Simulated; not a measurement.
Harmonic frequencies (cm⁻¹) at PBE0-D4/def2-TZVP from the program: 46, 71, 92, 103, 126, 160, 256, 290, 404, 576, 620, 674, 715, 757, 1130, 1178, 1205, 1229, 1447, 1449, 1479, 1488, 1502, 2710, 2988, 3050, 3062, 3068, 3146, 3163.

Each molecule was computed in one conformer, which needn't be the lowest.

(1) Which molecule is it?
A. `[NH2][Ga]([F])[O][SiH3]`
B. `C[O][Ga]([CH3])[SH]`
C. `[OH][Ga]([SH])[O][SiH3]`
D. `[CH3][Ga]([F])[SiH3]`

Answers

(1) B.

Wall times of runs on species here: PBE0-D4/def2-TZVP vibrational analysis (4 runs), 2.2 to 3.8 min each. They ran on 2 to 4 threads of Arm Neoverse V1 (where recorded), plus one NVIDIA H100 GPU for one of the runs. Some shared hosts and GPUs; development build.
